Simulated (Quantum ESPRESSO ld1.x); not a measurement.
Q: The mean radii <r> (bohr) of the occupied orbitals of an atom or ion are listed with their occupations. Calculated with ld1.x of Quantum ESPRESSO 7.5: Dirac Kohn-Sham, relativistic LDA (MacDonald-Vosko exchange, VWN5 correlation), spin-unpolarised, spherical densities, point nucleus.

orbital      occ.      <r>
1s1/2           2  0.01535
2s1/2           2  0.06383
2p1/2           2  0.05218
2p3/2           4  0.06143
3s1/2           2   0.1659
3p1/2           2   0.1565
3p3/2           4   0.1733
3d3/2           4   0.1500
3d5/2           6   0.1551
4s1/2           2   0.3642
4p1/2           2   0.3642
4p3/2           4   0.3993
4d3/2           4   0.4006
4d5/2           6   0.4116
4f5/2           6   0.4148
4f7/2           8   0.4207
5s1/2           2   0.7900
5p1/2           2   0.8347
5p3/2           4   0.9199
5d3/2           4    1.091
5d5/2           6    1.125
6s1/2           2    1.814
6p1/2    0.333333    2.033
6p3/2    0.666667    2.222

Name the element and its charge. Open shells, if any, are shared by 2j + 1.

A: Z = 85, astatine, charge +4: At4+ in [Hg] 6p1. The 1s radius gives Z: for a bare nucleus <r> = (2 gamma + 1)/(2Z) with gamma = sqrt(1 - (Z/c)^2), 0.01511 bohr for Z = 85, and screening makes it slightly larger (0.01535 here). The occupations add up to 81, and the charge is Z minus that.

Run time: the calculation behind this took 1.8 s of wall time on one thread of Intel Xeon at 2.6 GHz. The host was shared, so the time is rough.
